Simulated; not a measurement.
Candidate structures and what became of them. Trisilylamine, drawn as [SiH3]N([SiH3])[SiH3]. Multiplicity 1 throughout.

Atoms are numbered as in this geometry, which each start damages in one way:

```xyz
13

Si     0.2923     1.6477     0.4649
N      0.0269     0.0345    -0.1442
Si    -1.6049    -0.5060    -0.4441
Si     1.3155    -1.1374    -0.0433
H     -0.6641     2.5291    -0.1999
H      0.0971     1.6993     1.9168
H      1.6657     2.0192     0.1331
H     -2.3371     0.6148    -1.0296
H     -1.5286    -1.6262    -1.3780
H     -2.2475    -0.9312     0.8047
H      1.3731    -1.7304     1.2977
H      1.0462    -2.1718    -1.0390
H      2.5657    -0.4417    -0.3392
```
Charge 0, spin multiplicity 1.

Method: PBE/def2-TZVP, restricted.

```json
[
 {"": "A", "start": "bond N2-Si4 stretched by 0.5 A", "first stationary point": "minimum", "final structure": "same bonds", "point group": "C3h", "ΔE (kcal/mol)": "0.0"},
 {"": "B", "start": "all coordinates scaled by 0.88", "first stationary point": "minimum", "final structure": "same bonds", "point group": "C3h", "ΔE (kcal/mol)": "0.0"},
 {"": "C", "start": "bond Si4-H13 stretched by 1.4 A", "first stationary point": "first-order saddle (Cs; mode on H; against the end: another conformation, H–Si–N–Si torsions 32/34/36/37/38° against 0/60°)", "final structure": "same bonds", "point group": "C3h", "ΔE (kcal/mol)": "0.0"},
 {"": "D", "start": "positions of N2 and Si3 exchanged", "first stationary point": "probably a shallow saddle point (Cs; mode on H; against the end: another conformation or arrangement)", "final structure": "lost Si–N, N–Si, Si–H, Si–H …; formed Si–Si, N–H, N–H, N–H … (bonds: 3 H–N, 6 H–Si, 1 N–Si, 2 Si–Si)", "point group": "C1", "ΔE (kcal/mol)": "42.7"}
]
```

A symmetric start tends to keep its symmetry and may stop on a saddle point; such points were followed down their imaginary modes. ΔE is the electronic energy of the final structure above the lowest one found. Bonds are judged by distance (1.2 times the sum of covalent radii, 1.32 for bridging hydrogen, 1.5 where pieces are held stiffly; atoms across a flat four-ring of two O, N, S or halogen bridges, and doubly bridged s-block atoms, are not joined). These are local relaxations, not a global search.
